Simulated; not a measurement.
All-electron atom: Ni2+ in [Ne] 3s1 3p6 3d8 4f1 (not the ground configuration).

Method: non-relativistic Kohn-Sham, PBE, spin-polarised, spherical densities, point nucleus; open shells are filled with parallel spins first; computed with a radial shooting solver on a logarithmic mesh with Libxc functionals.

Energy parts (Ry):
| part | energy |
|---|---|
| total | -3004.69816 |
| kinetic | 3002.60706 |
| electron-nucleus | -7108.68511 |
| Hartree | 1224.57730 |
| exchange-correlation | -123.19740 |

Orbitals (lengths in bohr, moments of r in powers of bohr):
\begin{tabular}{lrrr}
orbital & occ. & eigenvalue (Ry) & <1/r> \\ \hline
1s up & 1 & -599.9306 & 27.51 \\
1s down & 1 & -599.8846 & 27.51 \\
2s up & 1 & -73.53185 & 5.950 \\
2s down & 1 & -73.39753 & 5.954 \\
2p up & 3 & -64.55122 & 5.910 \\
2p down & 3 & -64.44031 & 5.914 \\
3s up & 1 & -10.67737 & 1.905 \\
3s down & 0 & -10.36828 & 1.894 \\
3p up & 3 & -7.91338 & 1.785 \\
3p down & 3 & -7.61578 & 1.772 \\
3d up & 5 & -3.28584 & 1.481 \\
3d down & 3 & -3.02217 & 1.454 \\
4f up & 1 & -0.47454 & 0.1958 \\
\end{tabular}

The highest occupied level is 4f up at -6.456 eV. The configuration is held as typed, so some empty levels lie below it. Summed over all electrons, <r^2> = 49.94 bohr^2, which gives a Langevin (diamagnetic) susceptibility term of -39.6 x 10^-6 cm^3/mol. Spin moment in Bohr magnetons: 4.

Cost: the run behind this took 0.14 s (wall time) on one thread (processor not recorded).
